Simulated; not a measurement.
Isolated molecules relaxed with PBE0-D4/def2-TZVP; ΔE leaves out vibrations. CCSD(T)/CBS adds triple-zeta CCSD(T) − MP2 to the extrapolated MP2 energy (def2 sets, frozen cores). Functionals use def2-TZVPP. B3LYP here is the variant with VWN-RPA as its local correlation; programs differ in this. For Se, Ti outer-core shells are correlated without core-valence functions, which leaves a few kJ/mol of doubt a bond. Scalar relativity is left out up to krypton. One conformer a species, not always the lowest.

Consider the redistribution: `C[O][Ti]([OH])([F])[F]` + `C[Se][Al]([F])[F]` → `C[Se][Ti]([OH])([F])[F]` + `C[O][Al]([F])[F]`.

Task: Is it downhill or uphill in electronic energy at CCSD(T)/CBS, and by how much? (Best estimate.)

Result: The calculation gave: Uphill: ΔE = +0.25 eV.

Task: What do these levels give: PBE-D4, r2SCAN-D4, PBE0-D4, r2SCAN, B3LYP, MP2/def2-TZVPP, SCS-MP2/def2-TZVPP, CCSD(T)/def2-TZVPP, HF/def2-QZVPP, SCS-MP2/def2-QZVPP, MP2/CBS(def2), CCSD/CBS(def2)? (Best estimate.)

Result: Computed: PBE-D4 0.31, r2SCAN-D4 0.25, PBE0-D4 0.31, r2SCAN 0.26, B3LYP 0.27, MP2/def2-TZVPP 0.19, SCS-MP2/def2-TZVPP 0.21, CCSD(T)/def2-TZVPP 0.25, HF/def2-QZVPP 0.37, SCS-MP2/def2-QZVPP 0.21, MP2/CBS(def2) 0.19, CCSD/CBS(def2) 0.29 eV.

Largest T1 diagnostic among the species: 0.023, so the coupled-cluster value is less sure than usual.

In def2-TZVPP, CCSD(T) changes the Hartree–Fock value by −0.14 eV (the triples alone add −0.04 eV) and MP2 changes it by −0.20 eV.

Wall times of runs on species here (8 to 10 atoms): PBE-D4/def2-TZVPP single point (4 runs), 2.2 to 3.2 s each on 2 to 4 threads, plus one NVIDIA H100 GPU for 2 of the runs; PBE0-D4/def2-TZVP vibrational analysis (2 runs), 1.7 to 2 min each on 2 to 4 threads. They ran on AMD EPYC 7R13 or Arm Neoverse V1 (where recorded). Some hosts and some GPUs were shared with other jobs. The program was a development build.
